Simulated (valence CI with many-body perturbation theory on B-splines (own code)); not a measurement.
The numbers below are computed, except where a source is named.
**From CI to CI+MBPT in Ra VIII**

Method: valence CI with perturbative core correlation (CI+MBPT): three valence electrons over a frozen Dirac-Fock core [Xe] 4f14 5d10, radial functions for each j: 11 s, 11 p, 9 d, 7 f, 5 g, 2 h, 1 i, with the one-electron correlation potential Σ1 (screened to all orders), the two-electron term Σ2, the three-electron term Σ3, Breit, model QED; selected single and double excitations, second order for the rest, scaled by the run's own slope (own B-spline code, finite nucleus).

No measured levels were compared; by estimate levels hold to about 250 cm⁻¹ or 0.2 % of their energy and the worst to 1 %, as in measured heavy ions of charge 2 to 7; those with d or f electrons hold less well. Core correlation moves these levels by up to 16000 cm⁻¹, and in measured spectra 5 to 20 % of such shifts remained as error; rates that hang on mixing are uncertain with them. The list stops below the first excitations out of the core.

Each rung adds one term. CI alone is the Dirac-Coulomb CI over the frozen core; QED comes last and gives the full result, which names the levels. Energies are above (6s^2 6p1/2) J=1/2 on the same rung, in cm⁻¹.

Levels are named by their leading jj configuration (3d3/2^4 stands for four electrons in 3d with j = 3/2), which in mixed levels can hold well under half, so a name can repeat and another be missing. Letters in brackets count levels of one name in rising energy.

| Level | CI alone | Σ1 | Σ2 | Σ3 | Breit | QED | Full |
| --- | --- | --- | --- | --- | --- | --- | --- |
| (6s^2 6p3/2) J=3/2 | 62163 | +2419 | +583 | +21 | -686 | +40 | 64540 |
| (6s 6p1/2^2) J=1/2 | 123276 | +2198 | +3760 | -135 | +377 | -847 | 128629 |
| (6s 6p1/2 6p3/2) J=3/2 [a] | 166844 | +4203 | +6059 | -4 | -251 | -811 | 176040 |
| (6s 6p1/2 6p3/2) J=5/2 | 180188 | +4509 | +4401 | +27 | -296 | -797 | 188033 |
| (5f5/2 6s^2) J=5/2 | 202075 | +2626 | -6897 | -105 | -1508 | -180 | 196010 |
| (5f7/2 6s^2) J=7/2 | 204480 | +3367 | -6748 | -110 | -1638 | -161 | 199190 |
| (6s 6p1/2 6p3/2) J=3/2 [b] | 198964 | +4978 | +1145 | -27 | -322 | -763 | 203976 |
| (6s 6p1/2 6p3/2) J=1/2 | 212339 | +4589 | -4831 | -136 | -223 | -792 | 210946 |
| (6s 6p3/2^2) J=5/2 | 234702 | +7096 | +4974 | +55 | -974 | -612 | 245241 |
| (6s^2 6d3/2) J=3/2 | 250584 | +8176 | -3547 | -6 | -903 | -159 | 254144 |
| (6s^2 6d5/2) J=5/2 | 266186 | +8514 | -4066 | +71 | -1024 | -235 | 269446 |
| (6s 6p3/2^2) J=1/2 | 273594 | +7037 | -939 | -154 | -927 | -739 | 277872 |
| (6s 6p3/2^2) J=3/2 | 280279 | +7153 | -5614 | -119 | -938 | -712 | 280049 |
| (5f5/2 6s 6p1/2) J=5/2 [a] | 307449 | +4440 | -1939 | -332 | -1088 | -1003 | 307527 |
| (6s^2 7s) J=1/2 | 304419 | +11205 | -2800 | -153 | -859 | +287 | 312099 |
| (5f7/2 6s 6p1/2) J=7/2 [a] | 312083 | +5001 | -1945 | -249 | -1191 | -993 | 312707 |
| (5f7/2 6s 6p1/2) J=7/2 [b] | 318117 | +4904 | -3026 | -239 | -1178 | -997 | 317581 |
| (5f5/2 6s 6p1/2) J=5/2 [b] | 321081 | +5163 | -3339 | -94 | -1203 | -985 | 320623 |
| (5f5/2 6s 6p1/2) J=3/2 | 321784 | +4854 | -2944 | -29 | -1160 | -987 | 321518 |

The middle columns are the shifts that each term adds.

How does the ionisation energy move along the ladder, and which term matters most?

CI alone 95.997, + Σ1 97.930, + Σ2 97.521, + Σ3 97.502, + Breit 97.364, + QED 97.369 eV. The largest step is Σ1, 1.933 eV. NIST lists 97 ± 2.1 eV (theoretical).

The run behind this took 2.6 min of wall time on one thread of Intel Xeon at 2.3 GHz. The host was shared, so the time is rough.
